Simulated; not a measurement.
Relaxation of fac-[Mn(NCS)3(NH3)3]- (C3H9MnN6S3⁻) with UKS PBE-D4/def2-SVP.

```sh
$ dft run in.yaml --threads 2 --pin off --events-out ev --progress --plain --max-ram 22528MiB --backend cuda --devices 0, --max-vram 18GiB
```

```yaml
crystal:
  periodic: [false, false, false]
  atoms:
    - {symbol: Mn, position_ang: [0.204150, 0.220160, 0.217570]}
    - {symbol: N, position_ang: [0.028390, 0.064870, 2.089050]}
    - {symbol: C, position_ang: [-0.406410, -0.379350, 3.087300]}
    - {symbol: S, position_ang: [-1.026870, -1.018490, 4.417050]}
    - {symbol: N, position_ang: [0.235780, 0.215100, -2.062630]}
    - {symbol: H, position_ang: [-0.333940, -0.423220, -2.610140]}
    - {symbol: H, position_ang: [1.211940, 0.067280, -2.313740]}
    - {symbol: H, position_ang: [0.000400, 1.167900, -2.335650]}
    - {symbol: N, position_ang: [2.083590, 0.137400, 0.102360]}
    - {symbol: C, position_ang: [3.127110, -0.236890, -0.291110]}
    - {symbol: S, position_ang: [4.521170, -0.777790, -0.860890]}
    - {symbol: N, position_ang: [-2.075030, 0.139400, 0.173500]}
    - {symbol: H, position_ang: [-2.584040, -0.479650, -0.450630]}
    - {symbol: H, position_ang: [-2.369200, 1.096170, -0.016120]}
    - {symbol: H, position_ang: [-2.353560, -0.072080, 1.130350]}
    - {symbol: N, position_ang: [-0.003230, 2.088290, 0.065090]}
    - {symbol: C, position_ang: [-0.451260, 3.085230, -0.369500]}
    - {symbol: S, position_ang: [-1.095800, 4.411130, -0.992530]}
    - {symbol: N, position_ang: [0.273720, -2.059250, 0.213890]}
    - {symbol: H, position_ang: [1.252560, -2.293070, 0.055820]}
    - {symbol: H, position_ang: [-0.292840, -2.617140, -0.418240]}
    - {symbol: H, position_ang: [0.053360, -2.335980, 1.169210]}
basis:
  gaussian: {orbitals: def2-SVP}
total_charge: -1
magnetization: {spin_polarized: true, initial_magnetization: 1}
hamiltonian: {xc: pbe, dispersion: d4}
scf: {lower_state_search: "off"}
output: {orbitals: {seedname: orbitals}}
relax: {f_tol: 0.03, max_steps: 70}
```

It took 32 s on 2 threads of AMD EPYC 7R13 on a shared host and a share (18 GiB) of an NVIDIA H100 80GB HBM3, peak host memory 0.97 GiB.

Positions (Å) and forces (eV/Å) at steps 1, 2, 3, 4, 6, 7, 10 of 10:

```xyz
22
step=1 energy=-75972.4018 eV
Mn    0.204    0.220    0.218   -0.366   -0.413   -0.416
N     0.028    0.065    2.089    0.726    0.740   -2.356
C    -0.406   -0.379    3.087   -0.427   -0.441    1.116
S    -1.027   -1.018    4.417   -0.599   -0.612    1.338
N     0.236    0.215   -2.063   -0.038   -0.017    1.202
H    -0.334   -0.423   -2.610   -0.257   -0.290   -0.287
H     1.212    0.067   -2.314    0.481   -0.094   -0.062
H     0.000    1.168   -2.336   -0.137    0.472   -0.079
N     2.084    0.137    0.102   -2.389    0.567    0.619
C     3.127   -0.237   -0.291    1.098   -0.351   -0.376
S     4.521   -0.778   -0.861    1.410   -0.517   -0.543
N    -2.075    0.139    0.173    1.201    0.022    0.006
H    -2.584   -0.480   -0.451   -0.267   -0.281   -0.283
H    -2.369    1.096   -0.016   -0.086    0.473   -0.115
H    -2.354   -0.072    1.130   -0.080   -0.124    0.474
N    -0.003    2.088    0.065    0.753   -2.326    0.707
C    -0.451    3.085   -0.369   -0.444    1.081   -0.418
S    -1.096    4.411   -0.993   -0.614    1.337   -0.598
N     0.274   -2.059    0.214   -0.059    1.201   -0.017
H     1.253   -2.293    0.056    0.480   -0.053   -0.100
H    -0.293   -2.617   -0.418   -0.255   -0.290   -0.287
H     0.053   -2.336    1.169   -0.131   -0.082    0.474
22
step=2 energy=-75972.8497 eV
Mn    0.183    0.197    0.194   -0.494   -0.516   -0.497
N    -0.056   -0.025    2.059    0.084    0.094    0.096
C    -0.514   -0.494    3.066    0.220    0.218   -0.441
S    -1.157   -1.157    4.396   -0.265   -0.269    0.597
N     0.266    0.252   -1.974   -0.108   -0.123    0.435
H    -0.280   -0.360   -2.593   -0.016   -0.023   -0.026
H     1.264    0.113   -2.180    0.111   -0.038   -0.052
H     0.044    1.228   -2.207   -0.048    0.114   -0.052
N     2.061    0.049    0.015    0.088    0.090    0.090
C     3.115   -0.349   -0.402   -0.465    0.181    0.184
S     4.512   -0.913   -0.995    0.623   -0.227   -0.236
N    -1.988    0.175    0.209    0.444   -0.093   -0.107
H    -2.567   -0.424   -0.391   -0.030   -0.025   -0.027
H    -2.241    1.155    0.029   -0.057    0.111   -0.045
H    -2.227   -0.023    1.190   -0.052   -0.048    0.114
N    -0.088    2.057   -0.023    0.091    0.098    0.088
C    -0.561    3.063   -0.483    0.211   -0.443    0.214
S    -1.227    4.389   -1.129   -0.269    0.596   -0.263
N     0.302   -1.970    0.249   -0.115    0.433   -0.123
H     1.302   -2.158    0.099    0.111   -0.050   -0.039
H    -0.239   -2.597   -0.357   -0.017   -0.028   -0.025
H     0.095   -2.207    1.228   -0.047   -0.053    0.116
22
step=3 energy=-75972.9220 eV
Mn    0.165    0.180    0.178   -0.085   -0.110   -0.118
N    -0.050   -0.017    2.066   -0.108   -0.103    0.244
C    -0.491   -0.469    3.093    0.110    0.106   -0.320
S    -1.113   -1.109    4.461   -0.028   -0.025    0.119
N     0.222    0.203   -1.922    0.038    0.060    0.068
H    -0.332   -0.423   -2.524    0.011    0.009    0.019
H     1.220    0.063   -2.146   -0.004    0.004   -0.058
H    -0.009    1.177   -2.173    0.009   -0.005   -0.060
N     2.064    0.054    0.020    0.265   -0.077   -0.077
C     3.135   -0.327   -0.381   -0.334    0.086    0.087
S     4.566   -0.870   -0.952    0.126   -0.022   -0.022
N    -1.935    0.130    0.162    0.068    0.048    0.057
H    -2.495   -0.479   -0.451    0.020    0.012    0.011
H    -2.208    1.108   -0.022   -0.059   -0.006    0.005
H    -2.192   -0.076    1.141   -0.060    0.006   -0.006
N    -0.083    2.064   -0.017   -0.100    0.248   -0.099
C    -0.539    3.089   -0.458    0.102   -0.322    0.105
S    -1.185    4.452   -1.083   -0.025    0.120   -0.026
N     0.256   -1.919    0.201    0.035    0.069    0.062
H     1.257   -2.125    0.051   -0.003   -0.058    0.004
H    -0.293   -2.530   -0.420    0.011    0.020    0.009
H     0.039   -2.175    1.177    0.011   -0.060   -0.006
22
step=4 energy=-75972.9312 eV
Mn    0.158    0.171    0.168   -0.003    0.005    0.009
N    -0.057   -0.025    2.063   -0.041   -0.041    0.095
C    -0.491   -0.469    3.093    0.020    0.013   -0.094
S    -1.105   -1.100    4.474    0.016    0.020    0.007
N     0.227    0.210   -1.930    0.017    0.018    0.057
H    -0.332   -0.420   -2.521    0.004    0.003   -0.021
H     1.222    0.066   -2.165   -0.013   -0.003   -0.022
H    -0.003    1.182   -2.194   -0.002   -0.014   -0.019
N     2.064    0.049    0.014    0.096   -0.032   -0.032
C     3.137   -0.326   -0.380   -0.094    0.007    0.004
S     4.580   -0.860   -0.941    0.004    0.018    0.020
N    -1.941    0.136    0.169    0.054    0.019    0.017
H    -2.490   -0.478   -0.448   -0.021    0.003    0.002
H    -2.226    1.111   -0.018   -0.020   -0.014   -0.003
H    -2.211   -0.072    1.144   -0.018   -0.003   -0.014
N    -0.089    2.061   -0.024   -0.036    0.095   -0.041
C    -0.539    3.089   -0.458    0.010   -0.095    0.014
S    -1.177    4.466   -1.073    0.020    0.007    0.019
N     0.262   -1.926    0.208    0.016    0.057    0.017
H     1.259   -2.144    0.053   -0.013   -0.022   -0.003
H    -0.294   -2.526   -0.417    0.005   -0.021    0.002
H     0.046   -2.195    1.182   -0.002   -0.019   -0.014
22
step=6 energy=-75972.9340 eV
Mn    0.150    0.162    0.160    0.025    0.035    0.038
N    -0.063   -0.031    2.056    0.004    0.004   -0.044
C    -0.482   -0.460    3.097   -0.024   -0.027    0.052
S    -1.069   -1.063    4.503    0.017    0.018   -0.021
N     0.223    0.205   -1.936   -0.004   -0.009   -0.016
H    -0.334   -0.426   -2.531   -0.002   -0.002    0.001
H     1.216    0.062   -2.179    0.003    0.002    0.007
H    -0.009    1.174   -2.209    0.000    0.003    0.008
N     2.058    0.043    0.009   -0.049    0.004    0.005
C     3.139   -0.319   -0.372    0.058   -0.024   -0.027
S     4.601   -0.827   -0.906   -0.022    0.015    0.017
N    -1.948    0.130    0.164   -0.017   -0.007   -0.009
H    -2.499   -0.482   -0.454    0.000   -0.002   -0.002
H    -2.241    1.103   -0.024    0.008    0.003    0.001
H    -2.226   -0.079    1.136    0.009    0.001    0.003
N    -0.096    2.055   -0.030    0.008   -0.045    0.003
C    -0.532    3.093   -0.449   -0.030    0.053   -0.026
S    -1.143    4.495   -1.037    0.019   -0.021    0.017
N     0.257   -1.933    0.203   -0.003   -0.016   -0.010
H     1.254   -2.158    0.050    0.003    0.007    0.002
H    -0.294   -2.536   -0.424   -0.002    0.000   -0.002
H     0.039   -2.211    1.173    0.000    0.009    0.003
22
step=7 energy=-75972.9351 eV
Mn    0.142    0.155    0.152    0.032    0.019    0.010
N    -0.068   -0.036    2.048   -0.010   -0.008   -0.026
C    -0.473   -0.451    3.101   -0.011   -0.010    0.053
S    -1.036   -1.026    4.528    0.014    0.014   -0.037
N     0.218    0.198   -1.944   -0.012   -0.005   -0.043
H    -0.336   -0.432   -2.542    0.001    0.001    0.013
H     1.212    0.059   -2.187    0.001    0.001    0.017
H    -0.017    1.167   -2.215    0.003    0.002    0.012
N     2.049    0.037    0.003   -0.022   -0.005   -0.003
C     3.139   -0.312   -0.364    0.047   -0.005   -0.005
S     4.618   -0.796   -0.874   -0.031    0.009    0.009
N    -1.955    0.123    0.156   -0.039   -0.012   -0.007
H    -2.511   -0.487   -0.461    0.013    0.002    0.002
H    -2.248    1.096   -0.029    0.014    0.003    0.003
H    -2.233   -0.087    1.129    0.012    0.004    0.002
N    -0.101    2.047   -0.036   -0.008   -0.025   -0.006
C    -0.525    3.096   -0.441   -0.010    0.052   -0.009
S    -1.111    4.519   -1.002    0.014   -0.035    0.013
N     0.252   -1.940    0.196   -0.013   -0.042   -0.003
H     1.249   -2.165    0.049    0.001    0.017    0.001
H    -0.295   -2.547   -0.432    0.001    0.013    0.001
H     0.030   -2.217    1.166    0.003    0.011    0.001
22
step=10 energy=-75972.9360 eV
Mn    0.133    0.145    0.142   -0.004    0.000    0.004
N    -0.078   -0.045    2.036    0.002   -0.001    0.010
C    -0.462   -0.437    3.105    0.000   -0.001   -0.011
S    -0.996   -0.983    4.553    0.000    0.001    0.004
N     0.210    0.190   -1.956    0.001    0.000    0.009
H    -0.342   -0.439   -2.556   -0.003   -0.003   -0.006
H     1.206    0.051   -2.190    0.004    0.000   -0.001
H    -0.021    1.161   -2.221   -0.001    0.002    0.000
N     2.039    0.030   -0.004    0.000    0.002    0.000
C     3.142   -0.300   -0.351   -0.004   -0.002   -0.003
S     4.635   -0.759   -0.836    0.002    0.001    0.001
N    -1.967    0.113    0.146    0.008    0.004    0.001
H    -2.524   -0.496   -0.469   -0.008   -0.006   -0.005
H    -2.252    1.088   -0.038    0.000    0.002   -0.001
H    -2.238   -0.094    1.121    0.000   -0.002    0.002
N    -0.111    2.035   -0.044    0.003    0.007   -0.002
C    -0.514    3.101   -0.426   -0.001   -0.010   -0.001
S    -1.073    4.543   -0.959    0.000    0.003    0.001
N     0.244   -1.952    0.187    0.001    0.009   -0.001
H     1.243   -2.168    0.040    0.005   -0.001   -0.001
H    -0.301   -2.561   -0.438   -0.004   -0.007   -0.003
H     0.026   -2.223    1.159   -0.002    0.000    0.003
```

The highest occupied level of the charge -1 doublet lies above zero (up to 0.53 eV). By energy differences its removal costs 2.40 eV (vertical, to the charge 0 triplet, at PBE0-D4/def2-TZVP). The relaxation made no stability test and no search for a lower SCF solution. At PBE-D4/def2-SVP a quartet of charge -1 lies 0.36 eV below the doublet, each at its own geometry.
